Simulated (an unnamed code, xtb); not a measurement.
## Isomers of C4H5ClSSi in order of energy

6 gas-phase structures of C4H5ClSSi, from a drawn sample of its isomers (lower ones may exist). Each was relaxed with GFN2-xTB:

A. `S[Si@@H]1C=CC(Cl)=C1`, a singlet
B. `SC1=CC=C(Cl)[SiH2]1`, a singlet
C. `SC1=C(Cl)C=C[SiH2]1`, a singlet
D. `S[Si@@H]1C=CC=C1Cl`, a singlet
E. `SC1=CC(Cl)=C[SiH2]1`, a singlet
F. `SC1=CC=C[Si@@H]1Cl`, a singlet

Question: Which do you expect lowest at r2SCAN-D4/def2-SVP, and how would the others follow?

Answer: Calculated order at r2SCAN-D4/def2-SVP: F (0.0), A (52.5), D (58.8), E (137.3), C (137.5), B (152.0) kJ/mol. Less than 1 kcal/mol parts E and C, so the order within that pair means little.

Energies above the lowest of each column, in kJ/mol; the last columns are at B3LYP/def2-SVP geometries and were run for some of them only (a dash: not run or not comparable):

| structure | GFN2-xTB | HF/STO-3G | r2SCAN-D4/def2-SVP | B3LYP/def2-SVP | CCSD(T)/def2-SVP + ΔMP2/def2-TZVPP |
| --- | --- | --- | --- | --- | --- |
| F | 0.0 | 0.0 | 0.0 | 0.0 | 0.0 |
| A | 37.4 | 83.5 | 52.5 | 55.2 | 52.2 |
| D | 43.4 | 83.7 | 58.8 | 61.1 | 59.9 |
| E | 85.2 | 139.4 | 137.3 | – | – |
| C | 90.1 | 138.2 | 137.5 | – | – |
| B | 94.7 | 141.7 | 152.0 | – | – |

Every level run on F puts it lowest or level with the lowest. Flexible structures stand in one conformer each, not always the lowest. Frequencies (GFN2-xTB) were run for A, D, F alone. ΔMP2 is the change of the MP2 energy from the smaller to the larger basis.

Over these structures GFN2-xTB departs from r2SCAN-D4/def2-SVP by 21.0 kJ/mol on average once a common shift is removed. The r2SCAN-D4/def2-SVP energy: about 2.3 s on a shared host (unnamed code).

Hardware for the timed runs behind this: 2 threads of Intel Xeon Platinum 8488C (Sapphire Rapids). The machines were shared, and the unnamed code was a development build.
